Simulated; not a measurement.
Results of a calculation; reference values are marked as such.
Species: Cf+. Configuration: [Rn] 5f10 7s1.

Code: a radial shooting solver on a logarithmic mesh with Libxc functionals. Model: Dirac Kohn-Sham, PBEsol, spin-unpolarised, spherical densities, point nucleus; open shells fill j = l - 1/2 first.

Energy parts (hartree):
| part | energy |
|---|---|
| total | -33101.1854 |
| kinetic | 42279.9722 |
| electron-nucleus | -87058.5425 |
| Hartree | 12209.1860 |
| exchange-correlation | -531.8011 |

Orbitals (lengths in bohr, moments of r in powers of bohr; <r^-3> diverges for s and p1/2; r(max) is where P^2 peaks; r(90%) holds 90 % of the orbital's charge):
orbital	occ.	eigenvalue (hartree)	<r^-3>	<1/r>	r(max)	r(90%)	small-component weight
1s1/2	2	-4976.500	-	139.0	0.007184	0.0231	1.48e-01
2s1/2	2	-952.5330	-	35.62	0.04390	0.0813	3.54e-02
2p1/2	2	-919.9046	-	35.44	0.03074	0.0700	3.56e-02
2p3/2	4	-726.2116	44550	24.53	0.04050	0.0848	2.92e-02
3s1/2	2	-245.3226	-	12.83	0.1244	0.198	1.23e-02
3p1/2	2	-230.5736	-	12.71	0.1148	0.190	1.22e-02
3p3/2	4	-185.2000	11360	9.806	0.1340	0.217	1.03e-02
3d3/2	4	-162.6052	2036	9.711	0.1025	0.193	1.02e-02
3d5/2	6	-153.7663	1506	9.170	0.1075	0.201	9.79e-03
4s1/2	2	-64.87201	-	5.501	0.2761	0.413	4.56e-03
4p1/2	2	-58.12348	-	5.380	0.2716	0.415	4.46e-03
4p3/2	4	-45.91691	3105	4.385	0.3082	0.468	3.73e-03
4d3/2	4	-35.41700	529.5	4.212	0.2949	0.471	3.52e-03
4d5/2	6	-33.22997	380.2	4.021	0.3051	0.486	3.35e-03
4f5/2	6	-19.39181	97.56	3.778	0.2556	0.482	3.01e-03
4f7/2	8	-18.79241	90.50	3.706	0.2600	0.489	2.94e-03
5s1/2	2	-14.94042	-	2.486	0.5641	0.831	1.56e-03
5p1/2	2	-12.20132	-	2.370	0.5769	0.865	1.46e-03
5p3/2	4	-9.09382	785.7	1.990	0.6505	0.981	1.19e-03
5d3/2	4	-5.12846	113.9	1.770	0.6917	1.10	9.73e-04
5d5/2	6	-4.66797	80.19	1.694	0.7150	1.14	9.14e-04
6s1/2	2	-2.29964	-	1.031	1.189	1.86	3.74e-04
6p1/2	2	-1.49866	-	0.9096	1.292	2.11	2.95e-04
6p3/2	4	-1.02325	110.8	0.7424	1.510	2.53	2.06e-04
5f5/2	6	-0.41495	10.22	1.150	0.8650	1.91	4.57e-04
5f7/2	4	-0.35579	9.081	1.110	0.8836	2.01	4.30e-04
7s1/2	1	-0.34363	-	0.3513	3.102	5.17	4.63e-05

The highest occupied level is 7s1/2 at -9.351 eV. The density falls to 0.001 e/bohr^3 at r = 4.42 bohr. Summed over all electrons, <r^2> = 69.24 bohr^2, which gives a Langevin (diamagnetic) susceptibility term of -54.8 x 10^-6 cm^3/mol. For comparison, the ionisation energy in NIST's Atomic Spectra Database is 12.0 eV (semi-empirical). In exact Kohn-Sham theory the highest level is minus the ionisation energy, but local and semilocal functionals leave it too shallow, through self-interaction and a potential that decays too fast; potentials with the right tail come closer.

Beside tabulated values, note that spin-unpolarised runs miss the spin-polarisation part of the exchange energy of open shells.

Run time: the calculation behind this needed 0.24 s of wall time on one thread (processor not recorded).
